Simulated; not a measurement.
Born–Oppenheimer molecular dynamics of C₃H₁₁Al (15 atoms, charge 0, multiplicity 1). It starts at the highest image of a converged band. Of that band: A structure lower than the first end lies on the path between it and the top, so the climb from that side starts below the end, which may itself be a saddle point or a shallow side well. Neighbouring images differ by up to 1.3 eV, so the band resolves the path poorly. A vibrational analysis at the climbing image gives one clearly imaginary mode, 1275i cm⁻¹: a first-order saddle point.

Theory: RKS BLYP-D4/6-31G*.

| Quantity | Value |
| --- | --- |
| ensemble | NVE (velocity Verlet) |
| time step | 0.5 fs |
| steps asked | 200 |
| starting velocities drawn for | 300 K |
| seed | 2113 |

Frames 1 fs apart, positions in Å, forces in eV/Å.

Velocities at 5 fs (Å/ps):

```
Al -1.86 -1.53 -4.32
C 3.28 -2.88 -0.63
H 12.10 -0.97 -7.11
H 1.49 11.02 -1.04
H -9.07 11.28 -22.42
C -3.34 -1.97 8.82
H 17.97 -15.21 -8.60
H 0.26 22.75 -1.88
H -11.29 9.84 4.25
C 2.38 0.89 0.81
H -19.29 -12.09 10.61
H 8.08 7.84 14.80
H 1.59 11.29 9.62
H 17.38 4.03 -8.79
H 2.76 38.47 18.79
```

```xyz
15
Properties=species:S:1:pos:R:3:forces:R:3 time_fs=5 energy_less_start_eV=0.090 T=247
Al -0.028 -0.445 -0.112 0.35 -1.47 -0.25
C -0.043 -0.020 2.043 -0.75 -0.68 0.60
H -0.979 -0.238 2.597 0.17 0.29 0.11
H 0.818 -0.178 2.712 0.04 0.13 -0.12
H -0.090 1.041 1.746 0.08 0.06 -0.05
C 1.749 -0.020 -0.758 1.15 -0.12 -0.14
H 2.050 -0.465 -1.723 -0.56 0.07 -0.34
H 1.906 1.063 -0.863 0.14 0.22 -0.02
H 2.587 -0.418 -0.138 -0.47 0.30 0.38
C -1.793 -0.077 -0.840 -0.16 -0.20 -0.03
H -2.613 -0.533 -0.268 -0.03 0.09 0.37
H -1.919 1.019 -0.818 -0.34 -0.01 -0.43
H -1.931 -0.514 -1.852 0.22 0.54 0.00
H 0.119 -2.079 0.573 -0.30 0.09 -0.47
H -0.052 -1.207 1.399 0.46 0.69 0.38
15
Properties=species:S:1:pos:R:3:forces:R:3 time_fs=6 energy_less_start_eV=0.073 T=258
Al -0.030 -0.447 -0.117 0.40 -1.76 -0.36
C -0.040 -0.023 2.043 -0.62 -0.06 0.40
H -0.967 -0.238 2.590 -0.14 0.27 0.33
H 0.820 -0.167 2.711 0.13 0.15 -0.05
H -0.099 1.051 1.724 0.13 -0.55 0.07
C 1.746 -0.022 -0.750 1.23 0.56 -1.05
H 2.066 -0.480 -1.732 -0.77 0.37 0.29
H 1.907 1.086 -0.864 0.05 -0.52 0.03
H 2.574 -0.407 -0.131 -0.18 0.16 0.60
C -1.791 -0.076 -0.840 -0.72 -0.11 0.71
H -2.632 -0.545 -0.256 0.55 0.41 -0.03
H -1.913 1.027 -0.806 -0.37 -0.20 -0.44
H -1.929 -0.501 -1.843 0.16 0.39 -0.34
H 0.135 -2.075 0.562 -0.31 0.09 -0.59
H -0.047 -1.165 1.420 0.46 0.79 0.43
15
Properties=species:S:1:pos:R:3:forces:R:3 time_fs=7 energy_less_start_eV=0.070 T=260
Al -0.032 -0.450 -0.121 0.45 -2.05 -0.51
C -0.037 -0.026 2.043 -0.47 0.52 0.37
H -0.956 -0.235 2.587 -0.42 0.25 0.54
H 0.823 -0.153 2.708 0.19 0.18 0.02
H -0.106 1.057 1.702 0.18 -0.98 0.14
C 1.745 -0.023 -0.742 1.17 1.12 -1.71
H 2.073 -0.491 -1.739 -0.88 0.56 0.72
H 1.908 1.104 -0.866 -0.01 -1.02 0.06
H 2.559 -0.395 -0.119 0.11 0.01 0.78
C -1.789 -0.075 -0.838 -1.09 0.06 1.28
H -2.645 -0.552 -0.245 0.93 0.61 -0.33
H -1.910 1.032 -0.797 -0.38 -0.33 -0.43
H -1.925 -0.483 -1.837 0.10 0.23 -0.64
H 0.148 -2.070 0.545 -0.31 0.08 -0.70
H -0.038 -1.115 1.445 0.44 0.76 0.39
15
Properties=species:S:1:pos:R:3:forces:R:3 time_fs=8 energy_less_start_eV=0.017 T=291
Al -0.033 -0.453 -0.126 0.49 -2.30 -0.68
C -0.035 -0.029 2.043 -0.37 1.15 0.69
H -0.948 -0.229 2.589 -0.56 0.24 0.66
H 0.828 -0.139 2.707 0.21 0.22 0.07
H -0.112 1.054 1.681 0.21 -1.19 0.14
C 1.744 -0.024 -0.736 1.06 1.49 -1.99
H 2.073 -0.497 -1.739 -0.87 0.61 0.93
H 1.910 1.113 -0.867 -0.04 -1.23 0.08
H 2.545 -0.382 -0.100 0.29 -0.10 0.84
C -1.788 -0.075 -0.836 -1.25 0.24 1.53
H -2.650 -0.554 -0.236 1.07 0.67 -0.48
H -1.911 1.035 -0.793 -0.38 -0.37 -0.40
H -1.919 -0.464 -1.837 0.05 0.10 -0.76
H 0.158 -2.063 0.521 -0.31 0.08 -0.78
H -0.024 -1.059 1.473 0.39 0.40 0.17
15
Properties=species:S:1:pos:R:3:forces:R:3 time_fs=9 energy_less_start_eV=-0.093 T=356
Al -0.034 -0.457 -0.131 0.53 -2.48 -0.86
C -0.033 -0.031 2.044 -0.37 1.98 1.49
H -0.946 -0.222 2.597 -0.50 0.25 0.64
H 0.834 -0.122 2.705 0.16 0.25 0.10
H -0.116 1.039 1.662 0.23 -1.12 0.07
C 1.744 -0.024 -0.731 0.99 1.61 -1.84
H 2.064 -0.497 -1.730 -0.76 0.52 0.90
H 1.911 1.109 -0.867 -0.02 -1.15 0.06
H 2.534 -0.370 -0.072 0.27 -0.13 0.71
C -1.788 -0.074 -0.832 -1.20 0.38 1.36
H -2.645 -0.549 -0.232 0.97 0.58 -0.49
H -1.915 1.034 -0.792 -0.37 -0.30 -0.34
H -1.914 -0.443 -1.844 0.03 0.04 -0.64
H 0.165 -2.057 0.491 -0.31 0.07 -0.80
H -0.007 -0.999 1.503 0.34 -0.51 -0.36
15
Properties=species:S:1:pos:R:3:forces:R:3 time_fs=10 energy_less_start_eV=-0.196 T=417
Al -0.035 -0.462 -0.136 0.55 -2.54 -1.01
C -0.032 -0.031 2.046 -0.51 2.99 2.68
H -0.949 -0.211 2.611 -0.25 0.25 0.47
H 0.843 -0.102 2.705 0.08 0.29 0.10
H -0.117 1.013 1.643 0.22 -0.75 -0.07
C 1.744 -0.022 -0.727 0.94 1.51 -1.23
H 2.048 -0.492 -1.713 -0.53 0.30 0.61
H 1.911 1.095 -0.867 0.02 -0.78 0.03
H 2.525 -0.360 -0.038 0.08 -0.10 0.41
C -1.790 -0.072 -0.827 -0.94 0.50 0.80
H -2.630 -0.539 -0.233 0.63 0.35 -0.34
H -1.923 1.030 -0.795 -0.34 -0.15 -0.27
H -1.908 -0.422 -1.857 0.04 0.03 -0.31
H 0.170 -2.049 0.452 -0.31 0.04 -0.74
H 0.013 -0.944 1.529 0.33 -1.94 -1.15
15
Properties=species:S:1:pos:R:3:forces:R:3 time_fs=11 energy_less_start_eV=-0.257 T=453
Al -0.036 -0.468 -0.142 0.55 -2.43 -1.14
C -0.031 -0.029 2.050 -0.69 3.46 3.74
H -0.954 -0.199 2.630 0.07 0.23 0.23
H 0.852 -0.080 2.706 -0.02 0.32 0.09
H -0.117 0.981 1.624 0.17 -0.10 -0.27
C 1.746 -0.019 -0.725 0.83 1.20 -0.26
H 2.027 -0.484 -1.690 -0.23 -0.06 0.08
H 1.912 1.074 -0.867 0.10 -0.16 -0.04
H 2.517 -0.350 -0.001 -0.18 -0.04 0.01
C -1.791 -0.071 -0.822 -0.46 0.66 -0.01
H -2.610 -0.526 -0.236 0.06 -0.01 -0.04
H -1.934 1.025 -0.800 -0.31 0.05 -0.18
H -1.901 -0.401 -1.873 0.04 0.03 0.12
H 0.171 -2.041 0.407 -0.31 -0.04 -0.62
H 0.037 -0.908 1.544 0.36 -3.12 -1.73
15
Properties=species:S:1:pos:R:3:forces:R:3 time_fs=12 energy_less_start_eV=-0.330 T=497
Al -0.037 -0.474 -0.148 0.52 -2.15 -1.25
C -0.030 -0.024 2.057 -0.73 2.49 3.93
H -0.958 -0.184 2.651 0.35 0.20 -0.02
H 0.860 -0.055 2.708 -0.11 0.33 0.07
H -0.114 0.948 1.602 0.10 0.66 -0.51
C 1.748 -0.015 -0.722 0.61 0.79 0.86
H 2.004 -0.477 -1.667 0.10 -0.49 -0.56
H 1.914 1.052 -0.867 0.21 0.63 -0.12
H 2.507 -0.341 0.038 -0.38 0.00 -0.38
C -1.794 -0.069 -0.817 0.15 0.90 -0.87
H -2.589 -0.512 -0.240 -0.62 -0.43 0.35
H -1.948 1.021 -0.807 -0.26 0.24 -0.09
H -1.895 -0.379 -1.888 0.03 0.00 0.50
H 0.169 -2.034 0.355 -0.29 -0.20 -0.47
H 0.065 -0.901 1.544 0.31 -2.98 -1.44
15
Properties=species:S:1:pos:R:3:forces:R:3 time_fs=13 energy_less_start_eV=-0.418 T=549
Al -0.038 -0.481 -0.154 0.47 -1.76 -1.35
C -0.030 -0.017 2.067 -0.51 0.59 3.18
H -0.959 -0.168 2.672 0.50 0.14 -0.20
H 0.868 -0.027 2.710 -0.16 0.33 0.06
H -0.111 0.921 1.575 0.03 1.20 -0.66
C 1.750 -0.010 -0.719 0.34 0.40 1.75
H 1.981 -0.475 -1.649 0.37 -0.84 -1.07
H 1.918 1.035 -0.868 0.30 1.32 -0.21
H 2.493 -0.332 0.072 -0.48 0.01 -0.68
C -1.796 -0.066 -0.812 0.63 1.15 -1.49
H -2.574 -0.503 -0.241 -1.15 -0.77 0.64
H -1.965 1.018 -0.815 -0.20 0.36 0.01
H -1.888 -0.357 -1.899 0.00 -0.08 0.74
H 0.164 -2.028 0.300 -0.25 -0.40 -0.32
H 0.095 -0.921 1.530 0.09 -1.66 -0.40
15
Properties=species:S:1:pos:R:3:forces:R:3 time_fs=14 energy_less_start_eV=-0.497 T=596
Al -0.038 -0.490 -0.161 0.41 -1.32 -1.40
C -0.030 -0.010 2.080 -0.13 -0.86 1.99
H -0.956 -0.150 2.690 0.48 0.08 -0.28
H 0.874 0.005 2.713 -0.18 0.31 0.05
H -0.108 0.905 1.542 -0.01 1.20 -0.56
C 1.753 -0.005 -0.715 0.12 0.21 1.99
H 1.962 -0.480 -1.640 0.51 -0.94 -1.12
H 1.925 1.030 -0.871 0.34 1.58 -0.25
H 2.475 -0.322 0.100 -0.42 -0.02 -0.83
C -1.797 -0.062 -0.808 0.71 1.28 -1.63
H -2.570 -0.501 -0.236 -1.24 -0.85 0.63
H -1.983 1.019 -0.823 -0.13 0.38 0.11
H -1.881 -0.336 -1.902 -0.05 -0.19 0.79
H 0.157 -2.026 0.241 -0.21 -0.61 -0.17
H 0.125 -0.957 1.512 -0.20 -0.24 0.67
15
Properties=species:S:1:pos:R:3:forces:R:3 time_fs=15 energy_less_start_eV=-0.572 T=640
Al -0.038 -0.498 -0.168 0.35 -0.93 -1.38
C -0.031 -0.003 2.094 0.30 -1.34 0.70
H -0.948 -0.131 2.707 0.31 0.02 -0.24
H 0.879 0.039 2.716 -0.16 0.27 0.06
H -0.104 0.900 1.504 -0.03 0.69 -0.16
C 1.756 0.000 -0.709 -0.01 0.33 1.48
H 1.948 -0.495 -1.642 0.51 -0.72 -0.67
H 1.935 1.041 -0.876 0.28 1.24 -0.21
H 2.453 -0.313 0.120 -0.23 -0.09 -0.81
C -1.798 -0.057 -0.806 0.32 1.25 -1.25
H -2.577 -0.507 -0.225 -0.86 -0.65 0.30
H -2.003 1.024 -0.829 -0.06 0.29 0.20
H -1.874 -0.317 -1.897 -0.11 -0.34 0.64
H 0.148 -2.031 0.180 -0.16 -0.78 -0.04
H 0.154 -0.996 1.500 -0.46 0.76 1.38
15
Properties=species:S:1:pos:R:3:forces:R:3 time_fs=16 energy_less_start_eV=-0.605 T=660
Al -0.038 -0.507 -0.176 0.30 -0.65 -1.31
C -0.031 0.003 2.109 0.74 -1.20 -0.50
H -0.936 -0.112 2.721 0.02 -0.04 -0.12
H 0.882 0.076 2.720 -0.13 0.23 0.07
H -0.101 0.902 1.465 -0.03 0.00 0.39
C 1.759 0.006 -0.702 -0.12 0.68 0.47
H 1.939 -0.516 -1.651 0.45 -0.31 0.05
H 1.948 1.063 -0.883 0.16 0.50 -0.11
H 2.429 -0.305 0.133 0.07 -0.20 -0.61
C -1.799 -0.051 -0.805 -0.30 1.13 -0.53
H -2.593 -0.519 -0.211 -0.23 -0.28 -0.20
H -2.023 1.031 -0.834 0.01 0.14 0.28
H -1.869 -0.301 -1.887 -0.17 -0.48 0.32
H 0.138 -2.042 0.119 -0.13 -0.85 0.06
H 0.179 -1.028 1.502 -0.63 1.34 1.72
```

Of the whole run (100 fs, mean temperature of the second half 796 K): The conserved energy stayed within 0.24 meV per atom of its start (net change 0.025 meV per atom), so the integration is sound. The kinetic energy rose, since the run started high on the potential surface and went downhill. It ends in pieces (C2H7Al + CH4), so much of that is their flight and rotation, not heat. A run of 0.1 ps of so small a system gives no equilibrium averages. The orbitals stay closed-shell, which can raise the energy where a bond breaks towards radicals; this wasn't checked here.

Time of the run: 9.8 min on 2 threads of Arm Neoverse N1, with other jobs on the host, peak memory 0.14 GiB.
